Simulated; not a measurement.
All-electron atom: Ds in [Rn] 5f14 6d8 7s1 7p1 (a chosen configuration; the ground configuration is not known).

Calculated with a radial shooting solver on a logarithmic mesh with Libxc functionals: Dirac Kohn-Sham, PBE, spin-unpolarised, spherical densities, finite nucleus; open shells fill j = l - 1/2 first; Fermi nuclear charge, rms radius 6.05 fm (estimated from 0.836 A^(1/3) + 0.57 fm).

Energy parts (hartree):
part                        energy
total                  -45061.8345
kinetic                 63027.5612
electron-nucleus      -123592.8590
Hartree                 16180.9357
exchange-correlation     -677.4725

Orbitals (lengths in bohr, moments of r in powers of bohr; <r^-3> diverges for s and p1/2; r(max) is where P^2 peaks; r(90%) holds 90 % of the orbital's charge):
orbital  occ.  eigenvalue (hartree)  r(90%)       <r^4>  <r^-3>    r(max)
1s1/2       2             -6695.490  0.0193   7.021e-08       -  0.005544
2s1/2       2             -1348.018  0.0673   8.527e-06       -   0.03588
2p1/2       2             -1312.830  0.0569   4.481e-06       -   0.02368
2p3/2       4             -953.2620  0.0743  0.00001274   69090   0.03533
3s1/2       2             -359.0570   0.164   0.0003064       -    0.1030
3p1/2       2             -341.7805   0.156   0.0002478       -   0.09384
3p3/2       4             -255.2364   0.188   0.0005259   18610    0.1165
3d3/2       4             -227.9773   0.167   0.0003176    3368   0.08817
3d5/2       6             -212.8422   0.175   0.0003852    2277   0.09375
4s1/2       2             -101.2602   0.340    0.005782       -    0.2282
4p1/2       2             -92.83215   0.338    0.005585       -    0.2225
4p3/2       4             -68.36995   0.396     0.01069    5407    0.2640
4d3/2       4             -55.19270   0.394     0.01020   953.7    0.2501
4d5/2       6             -51.16315   0.409     0.01195   622.0    0.2609
4f5/2       6             -33.84871   0.393    0.009955   168.1    0.2139
4f7/2       8             -32.67274   0.400     0.01072   152.8    0.2185
5s1/2       2             -25.60047   0.663     0.08550       -    0.4561
5p1/2       2             -21.87390   0.680     0.09399       -    0.4608
5p3/2       4             -14.99055   0.799      0.1798    1513    0.5397
5d3/2       4              -9.54773   0.865      0.2442   239.0    0.5597
5d5/2       6              -8.56261   0.903      0.2897   152.4    0.5824
5f5/2       6              -2.21883    1.13      0.7210   29.22    0.6348
5f7/2       8              -2.02195    1.16      0.8028   26.00    0.6478
6s1/2       2              -4.39174    1.38       1.603       -    0.9143
6p1/2       2              -3.09604    1.50       2.214       -    0.9642
6p3/2       4              -1.75068    1.86       5.234   273.1     1.163
6d3/2       4              -0.33820    2.74       25.76   24.08     1.433
6d5/2       4              -0.24479    3.03       39.24   13.76     1.528
7s1/2       1              -0.34189    3.80       91.24       -     2.196
7p1/2       1              -0.11753    5.30       347.9       -     2.694
7p3/2       0              -0.04287    7.96        1769   11.53     3.801

The highest occupied level is 7p1/2 at -3.198 eV. The electron density at the nucleus is 2.917e+07 e/bohr^3.

Timing: the calculation behind this took 0.21 s of wall time on one thread (processor not recorded).
